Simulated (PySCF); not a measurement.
A mixed set of molecules.

All values: PBE0/def2-SVPD (PySCF) at PBE0-D3(BJ)/def2-SVP geometries, gas phase, one conformer each. Core orbitals are frozen in the response; Δα² is half the sum of the squared differences of the principal polarisabilities. Dipoles and anisotropies that the point group forbids are given as zero.

Question: Rank by HOMO energy, highest first.
A. `C1CCCN1[Si@@H](C#N)O`
B. `C[Si](C)(C)[Si](C)(Cl)Cl`
C. `C=CC(C=C)(C=C)C=C`
D. `CC(=O)N[SiH3]`
E. `C=C[C@H]1BCCCC1`
F. `COCc1cncn1[SiH3]`

Answer: F (-6.68 eV), A (-6.89 eV), E (-7.02 eV), C (-7.36 eV), B (-7.52 eV), D (-7.75 eV).

Question: Rank by polarisability anisotropy Δα, highest first.
A. `[CH3:1][CH2:2][c:3]1[cH:4][cH:5][cH:6][cH:7][c:8]1[CH3:9]` with C1–C2–C3–C4 -90°
B. `[CH3:1][O:2][CH2:3][c:4]1[cH:5][n:6][cH:7][n:8]1[SiH3:9]` with C1–O2–C3–C4 73°, O2–C3–C4–C5 -138°
C. `N#Cc1ccc(Cl)cc1` (4-chlorobenzonitrile)
D. `[CH3:1][C:2](=[O:3])[NH:4][SiH3:5]` with C1–C2–N4–Si5 -179°
E. `[CH2:1]=[CH:2][C@H:3]1[BH:4][CH2:5][CH2:6][CH2:7][CH2:8]1` with C1–C2–C3–B4 103°, C2–C3–B4–C5 156°, C3–B4–C5–C6 -23°, B4–C5–C6–C7 40°, C5–C6–C7–C8 -59°
F. `[CH2:1]=[CH:2][C:3]([CH:4]=[CH2:5])([CH:6]=[CH2:7])[CH:8]=[CH2:9]` with C1–C2–C3–C4 16°, C2–C3–C4–C5 -133°, C2–C3–C6–C7 -15°, C2–C3–C8–C9 -106°

Answer: C (13.10 Å³), A (7.52 Å³), E (5.24 Å³), B (4.68 Å³), F (4.08 Å³), D (3.16 Å³).

Question: Rank by vertical ionisation energy (ΔSCF), lowest first.
A. `C[Si](C)([Si](C)(Cl)Cl)C`
B. `N#C[Si@@H](O)N1CCCC1`
C. `CC(=O)N[SiH3]`
D. `C=C[C@H]1BCCCC1`
E. `CCC1=CC=CC=C1C`
F. `N#CC1=CC=C(Cl)C=C1`

Answer: E (8.51 eV), B (8.68 eV), D (8.87 eV), A (9.16 eV), F (9.48 eV), C (9.85 eV).

All values together:

| SMILES | formula | μ (D) | HOMO (eV) | LUMO (eV) | α (Å³) | Δα (Å³) | electrons | α per electron (Å³) | ΔSCF removal energy (eV) |
| --- | --- | --- | --- | --- | --- | --- | --- | --- | --- |
| N#C[Si@@H](O)N1CCCC1 | C5H10N2OSi | 4.29 | -6.89 | -0.66 | 14.15 | 3.94 | 76 | 0.186 | 8.68 |
| C#C[Si]1(OC)NCCN1 | C5H10N2OSi | 0.80 | -6.51 | -0.01 | 14.60 | 4.76 | 76 | 0.192 | 8.32 |
| CC(=O)N[SiH3] | C2H7NOSi | 3.56 | -7.75 | 0.11 | 9.45 | 3.16 | 48 | 0.197 | 9.85 |
| CCc1ccccc1C | C9H12 | 0.65 | -6.79 | -0.14 | 15.64 | 7.52 | 66 | 0.237 | 8.51 |
| C=CC(C=C)(C=C)C=C | C9H12 | 0.00 | -7.36 | -0.35 | 16.38 | 4.08 | 66 | 0.248 | 9.12 |
| C[Si](C)(C)[Si](C)(Cl)Cl | C4H12Cl2Si2 | 3.00 | -7.52 | -0.04 | 19.30 | 1.44 | 98 | 0.197 | 9.16 |
| N#Cc1ccc(Cl)cc1 | C7H4ClN | 3.14 | -7.74 | -1.95 | 15.04 | 13.10 | 70 | 0.215 | 9.48 |
| COCc1cncn1[SiH3] | C5H10N2OSi | 2.83 | -6.68 | 0.03 | 15.01 | 4.68 | 76 | 0.198 | 8.54 |
| C=C[C@H]1BCCCC1 | C7H13B | 1.01 | -7.02 | -0.92 | 14.29 | 5.24 | 60 | 0.238 | 8.87 |

Conformers: `[N:1]#[C:2][Si@@H:3]([OH:4])[N:5]1[CH2:6][CH2:7][CH2:8][CH2:9]1` with C2–Si3–O4–H 53°, C2–Si3–N5–C6 151°, Si3–N5–C6–C7 173°, N5–C6–C7–C8 27°, C6–C7–C8–C9 -39°, C7–C8–C9–N5 36°; `[CH:1]#[C:2][Si:3]1([O:4][CH3:5])[NH:6][CH2:7][CH2:8][NH:9]1` with C2–Si3–O4–C5 32°, C2–Si3–N6–C7 -131°, Si3–N6–C7–C8 30°, N6–C7–C8–N9 -37°, C7–C8–N9–Si3 29°; `[CH3:1][C:2](=[O:3])[NH:4][SiH3:5]` with C1–C2–N4–Si5 -179°; `[CH3:1][CH2:2][c:3]1[cH:4][cH:5][cH:6][cH:7][c:8]1[CH3:9]` with C1–C2–C3–C4 -90°; `[CH2:1]=[CH:2][C:3]([CH:4]=[CH2:5])([CH:6]=[CH2:7])[CH:8]=[CH2:9]` with C1–C2–C3–C4 16°, C2–C3–C4–C5 -133°, C2–C3–C6–C7 -15°, C2–C3–C8–C9 -106°; `[CH3:1][O:2][CH2:3][c:4]1[cH:5][n:6][cH:7][n:8]1[SiH3:9]` with C1–O2–C3–C4 73°, O2–C3–C4–C5 -138°; `[CH2:1]=[CH:2][C@H:3]1[BH:4][CH2:5][CH2:6][CH2:7][CH2:8]1` with C1–C2–C3–B4 103°, C2–C3–B4–C5 156°, C3–B4–C5–C6 -23°, B4–C5–C6–C7 40°, C5–C6–C7–C8 -59°.

By how much does the ΔSCF value exceed −ε(HOMO) over the species that have both?

By 1.63 to 2.10 eV, 1.81 eV on average, over 9 species.

Cost: 9 timed runs behind this (TDDFT PBE0/def2-SVPD; inputs of 12 to 21 atoms) took 61 s to 13 min of wall time each (median 4 min), on one thread of various Arm Neoverse and Intel Xeon processors (where recorded). Some hosts were shared with other jobs, which can slow a run.
